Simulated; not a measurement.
The antimony ion Sb50+, 1 electrons, occupied as 1s0.5 2s0.5 (fractional occupations, a model configuration).

Method: Dirac Kohn-Sham, PBEsol, spin-unpolarised, spherical densities, finite nucleus; Fermi nuclear charge, rms radius 4.6802 fm; computed with a radial shooting solver on a logarithmic mesh with Libxc functionals.

Energy parts (eV):
part                      energy
total                 -22958.866
kinetic                24821.173
electron-nucleus      -47803.518
Hartree                  219.661
exchange-correlation    -196.183

Orbitals (lengths in bohr, moments of r in powers of bohr; <r^-3> diverges for s and p1/2; r(max) is where P^2 peaks):
orbital  occ.  eigenvalue (eV)      <r>  <1/r>  <r^-3>   r(max)  small-component weight
1s1/2     0.5        -36474.45  0.02800  54.98       -  0.01818                3.60e-02
2s1/2     0.5        -9107.828   0.1120  13.92       -  0.09770                8.97e-03

The highest occupied level is 2s1/2 at -9107.8 eV. The density falls to 0.001 e/bohr^3 at r = 0.36 bohr. The electron density at the nucleus is 5.302e+04 e/bohr^3. Summed over all electrons, <r^2> = 0.007909 bohr^2, which gives a Langevin (diamagnetic) susceptibility term of -0.00626 x 10^-6 cm^3/mol.

The run behind this took 0.03 s of wall time on one thread (processor not recorded).
